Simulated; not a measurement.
Results of a calculation; reference values are marked as such.
Species: the bohrium ion Bh2+. Configuration: [Rn] 5f14 6d5 (not the ground configuration).

Level of theory: non-relativistic Kohn-Sham, PBE, spin-polarised, spherical densities, point nucleus; open shells are filled with parallel spins first (spin-orbit coupling, left out, can overturn this in heavy ions); relativity is left out, which matters for an element this heavy (a radial shooting solver on a logarithmic mesh with Libxc functionals).

Energy parts (hartree):
| part | energy |
|---|---|
| total | -36738.6776 |
| kinetic | 36732.3991 |
| electron-nucleus | -87087.1516 |
| Hartree | 14173.9573 |
| exchange-correlation | -557.8825 |

Orbitals (lengths in bohr, moments of r in powers of bohr; <r^-3> diverges for s and p1/2; r(max) is where P^2 peaks; r(90%) holds 90 % of the orbital's charge):
orbital  occ.  eigenvalue (hartree)      <r^2>    r(max)  r(90%)  <r^-3>
1s up       1             -5052.464  0.0002662  0.009379  0.0251       -
1s down     1             -5052.464  0.0002662  0.009379  0.0251       -
2s up       1             -904.0418   0.004041   0.05054  0.0899       -
2s down     1             -904.0357   0.004041   0.05054  0.0899       -
2p up       3             -879.1048   0.002955   0.03904  0.0796   45090
2p down     3             -879.1002   0.002955   0.03904  0.0796   45090
3s up       1             -239.8906    0.02380    0.1353   0.210       -
3s down     1             -239.8886    0.02380    0.1353   0.210       -
3p up       3             -227.2724    0.02155    0.1264   0.203   10540
3p down     3             -227.2705    0.02155    0.1264   0.203   10540
3d up       5             -203.6858    0.01607   0.09787   0.181    1951
3d down     5             -203.6823    0.01607   0.09787   0.181    1951
4s up       1             -65.98679     0.1014    0.2894   0.426       -
4s down     1             -65.98354     0.1014    0.2894   0.426       -
4p up       3             -59.84828     0.1003    0.2850   0.427    2930
4p down     3             -59.84471     0.1003    0.2850   0.427    2930
4d up       5             -48.32044    0.09596    0.2709   0.424   508.1
4d down     5             -48.31597    0.09596    0.2709   0.424   508.1
4f up       7             -32.10885    0.08307    0.2234   0.408   141.7
4f down     7             -32.10462    0.08306    0.2234   0.408   141.7
5s up       1             -15.64129     0.3956    0.5723   0.836       -
5s down     1             -15.63330     0.3956    0.5723   0.836       -
5p up       3             -13.02745     0.4198    0.5827   0.866   791.6
5p down     3             -13.01963     0.4198    0.5828   0.866   791.2
5d up       5              -8.31554     0.4844    0.6062   0.943   120.5
5d down     5              -8.30709     0.4838    0.6063   0.942   120.5
5f up       7              -2.45655     0.7317    0.6642    1.20   23.09
5f down     7              -2.43863     0.7207    0.6639    1.19   23.28
6s up       1              -2.77360      1.900     1.195    1.85       -
6s down     1              -2.68925      1.865     1.187    1.83       -
6p up       3              -1.99022      2.317     1.287    2.06   129.9
6p down     3              -1.89160      2.277     1.275    2.04   134.9
6d up       5              -0.83165      4.278     1.605    2.89   11.37
6d down     0              -0.71567      4.390     1.588    2.94   11.51

The highest occupied level is 6d up at -22.630 eV. Virial ratio -V/T = 2.00017. The electron density at the nucleus is 8.887e+05 e/bohr^3. The density falls to 0.001 e/bohr^3 at r = 3.82 bohr. Summed over all electrons, <r^2> = 60.55 bohr^2, which gives a Langevin (diamagnetic) susceptibility term of -48 x 10^-6 cm^3/mol.

The calculation behind this needed 0.59 s (wall time) on one thread (processor not recorded).
